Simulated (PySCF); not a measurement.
Field gradients from PBE0/pcSseg-1 densities (PySCF, non-relativistic) at GFN2-xTB geometries, isolated species, one conformer each; χzz is the principal value of largest magnitude, with Q(14N) = 0.02044 b, Q(17O) = −0.0256 b, Q(33S) = −0.0678 b. Where η is near 1, a small change in the tensor can flip the sign of χzz. GFN2-xTB bond lengths can be off by several hundredths of an ångström, more for odd bonds, and the gradients follow them. The basis is small and wasn't made for field gradients, so the couplings can be 20 % off.

(1) Rank these 14N sites by the size of the quadrupole coupling, smallest first.
A. The cyano nitrogen of `N#C[SiH2]C(F)(F)CF`
B. The silicon-bound nitrogen of `CCO[Si]1(N)OCCCO1`
C. The pyrrole-type nitrogen of `S=P1(n2cccc2)CCC1`
D. The silicon-bound nitrogen of `C[Si@H](F)N(C[SiH3])C1CC1`
E. The pyridine-type nitrogen of `CCc1nc(SC)ccp1`
F. The silicon-bound nitrogen of `C#C[Si@H](N)C(F)(F)F`

(2) Rank these 17O sites by the size of the quadrupole coupling, smallest first.
A. O8 (ether oxygen) in `[CH3:1][NH:2][Si@@H:3]1[O:4][CH2:5][CH2:6][C@H:7]([O:8][CH3:9])[O:10]1`
B. O4 (carbonyl oxygen) in `[CH3:1][CH2:2][C:3](=[O:4])[O:5][Si@H:6]([OH:7])[N:8]([CH3:9])[CH3:10]`
C. The silyl ether oxygen of `CO[SiH2]/C=C(/[SiH2]Cl)C(Cl)Cl`

(3) Rank these 33S sites by the size of the quadrupole coupling, smallest first.
A. The sulfur bonded to P of `S=P1(n2cccc2)CCC1`
B. The sulfur bonded to C and Si of `CN1CC[Si@@]1(N)CS[SiH3]`
C. The sulfide sulfur of `C=C(SC)[Si@@H](C)N[SiH2]N`

Answers

(1) C (2.841 MHz), B (4.342 MHz), F (4.682 MHz), E (5.015 MHz), D (5.379 MHz), A (5.613 MHz).

(2) B (9.529 MHz), C (10.28 MHz), A (11.69 MHz).

(3) A (33.94 MHz), B (36.56 MHz), C (40.75 MHz).

All sites together:

```tsv
nucleus	site	Vzz (au)	η	χzz (MHz)
14N	the pyrrole-type nitrogen of S=P1(n2cccc2)CCC1	-0.591	0.01	-2.841
14N	the silicon-bound nitrogen of CCO[Si]1(N)OCCCO1	-0.904	0.35	-4.342
14N	the silicon-bound nitrogen of C#C[Si@H](N)C(F)(F)F	-0.975	0.23	-4.682
14N	the pyridine-type nitrogen of CCc1nc(SC)ccp1	-1.044	0.17	-5.015
14N	the silicon-bound nitrogen of C[Si@H](F)N(C[SiH3])C1CC1	-1.120	0.37	-5.379
14N	the cyano nitrogen of N#C[SiH2]C(F)(F)CF	-1.169	0.04	-5.613
17O	the silyl ether oxygen of CO[SiH2]/C=C(/[SiH2]Cl)C(Cl)Cl	1.709	0.32	-10.28
17O	O4 (carbonyl oxygen) in [CH3:1][CH2:2][C:3](=[O:4])[O:5][Si@H:6]([OH:7])[N:8]([CH3:9])[CH3:10]	-1.584	0.14	9.529
17O	O8 (ether oxygen) in [CH3:1][NH:2][Si@@H:3]1[O:4][CH2:5][CH2:6][C@H:7]([O:8][CH3:9])[O:10]1	1.944	0.93	-11.69
33S	the sulfur bonded to C and Si of CN1CC[Si@@]1(N)CS[SiH3]	-2.295	0.85	36.56
33S	the sulfur bonded to P of S=P1(n2cccc2)CCC1	2.131	0.13	-33.94
33S	the sulfide sulfur of C=C(SC)[Si@@H](C)N[SiH2]N	-2.558	0.86	40.75
```

Cost: 11 timed runs behind this (PBE0/pcSseg-1 NMR shielding; inputs of 12 to 23 atoms) took 22 s to 5 min of wall time each (median 2.6 min), on one thread of various Arm Neoverse and Intel Xeon processors (where recorded). Some hosts were shared, so the times are rough.
